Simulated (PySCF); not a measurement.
Myrtenal, C10H14O.
Numbering: `[CH3:1][C:2]1([CH3:3])[C@@H:4]2[CH2:5][CH:6]=[C:7]([CH:8]=[O:9])[C@H:10]1[CH2:11]2` (hydrogens: H12, H13, H14 on C1; H15, H16, H17 on C3; H18 on C4; H19, H20 on C5; H21 on C6; H22 on C8; H23 on C10; H24, H25 on C11)

Computed with PBE0-D3(BJ)/def2-SVP geometry optimisation, gas phase (PySCF).

What internal coordinates does the optimisation give?

```json
{"bond": "C1–C2", "length (bohr)": "2.870", "order": "single"}
{"bond": "C2–C3", "length (bohr)": "2.883", "order": "single"}
{"bond": "C2–C4", "length (bohr)": "2.955", "order": "single"}
{"bond": "C4–C5", "length (bohr)": "2.893", "order": "single"}
{"bond": "C5–C6", "length (bohr)": "2.830", "order": "single"}
{"bond": "C6=C7", "length (bohr)": "2.546", "order": "double"}
{"bond": "C7–C8", "length (bohr)": "2.773", "order": "single"}
{"bond": "C8=O9", "length (bohr)": "2.283", "order": "double"}
{"bond": "C7–C10", "length (bohr)": "2.842", "order": "single"}
{"bond": "C10–C11", "length (bohr)": "2.924", "order": "single"}
{"bond": "C2–C10", "length (bohr)": "2.963", "order": "single"}
{"bond": "C4–C11", "length (bohr)": "2.919", "order": "single"}
{"bond": "C1–H12, C1–H13, C1–H14", "length (bohr)": "2.080", "order": "single"}
{"bond": "C3–H15, C3–H16, C3–H17", "length (bohr)": "2.080", "order": "single"}
{"bond": "C4–H18", "length (bohr)": "2.082", "order": "single"}
{"bond": "C5–H19", "length (bohr)": "2.090", "order": "single"}
{"bond": "C5–H20", "length (bohr)": "2.089", "order": "single"}
{"bond": "C6–H21", "length (bohr)": "2.071", "order": "single"}
{"bond": "C8–H22", "length (bohr)": "2.119", "order": "single"}
{"bond": "C10–H23", "length (bohr)": "2.077", "order": "single"}
{"bond": "C11–H24", "length (bohr)": "2.072", "order": "single"}
{"bond": "C11–H25", "length (bohr)": "2.080", "order": "single"}
```

Bonds in one row agree within 0.02 bohr and their mean is given. Orders are formal, as drawn. A selection of angles:
```json
{"angle": "C1–C2–C3", "degrees": "108.5"}
{"angle": "C1–C2–C4", "degrees": "119.0"}
{"angle": "C1–C2–C10", "degrees": "119.1"}
{"angle": "C3–C2–C4", "degrees": "112.0"}
{"angle": "C3–C2–C10", "degrees": "111.9"}
{"angle": "C4–C2–C10", "degrees": "84.9"}
{"angle": "C2–C4–C5", "degrees": "111.2"}
{"angle": "C2–C4–C11", "degrees": "87.3"}
{"angle": "C5–C4–C11", "degrees": "108.9"}
{"angle": "C4–C5–C6", "degrees": "110.4"}
{"angle": "C5–C6–C7", "degrees": "118.9"}
{"angle": "C6–C7–C8", "degrees": "120.9"}
{"angle": "C6–C7–C10", "degrees": "117.9"}
{"angle": "C8–C7–C10", "degrees": "121.2"}
{"angle": "C7–C8–O9", "degrees": "124.6"}
{"angle": "C7–C10–C11", "degrees": "106.6"}
{"angle": "C2–C10–C7", "degrees": "109.3"}
{"angle": "C2–C10–C11", "degrees": "87.1"}
{"angle": "C4–C11–C10", "degrees": "86.2"}
```

Dihedral angles: C1–C2–C4–C5 -39° (synclinal); C2–C4–C5–C6 -49° (synclinal); C4–C5–C6–C7 2° (synperiplanar); C5–C6–C7–C8 177° (antiperiplanar); C6–C7–C8–O9 -177° (antiperiplanar); C6–C7–C10–C11 -45° (synclinal); C7–C10–C11–C4 81° (synclinal); C1–C2–C10–C7 42° (synclinal); C2–C4–C11–C10 28° (synperiplanar).

The 4-membered ring C2–C4–C11–C10 has internal angles of 84.9° to 87.3° (sum 346°, against 360° for a flat polygon); it is puckered, 0.20 Å rms from its mean plane, widest ring torsion 28°. The 6-membered ring C4–C5–C6–C7–C10–C11 has internal angles of 86.2° to 118.9°; it is puckered, 0.33 Å rms from its mean plane, widest ring torsion 83°. Of the pairs four or more bonds apart, H16···H24 is among the closest relative to their van der Waals radii: 2.03 Å, 85 % of the sum of Bondi's values. The C–C distances run from 1.347 Å (C6=C7, drawn double) to 1.568 Å (C2–C10, drawn single), a spread of 0.221 Å. The 6-membered ring C2–C4–C5–C6–C7–C10 has internal angles of 84.9° to 118.9°; it is puckered, 0.32 Å rms from its mean plane, widest ring torsion 81°.

Point group: C1 (no symmetry element, even within 0.4 Å). PBE0-D3(BJ)/def2-SVP frequencies: not computed here. The numbers are those of one conformer.

Time: 4.4 min; peak memory 1.2 GiB. Hardware: an Intel Xeon Platinum 8488C with one thread, on a shared host. That covers the optimisation of the geometry.
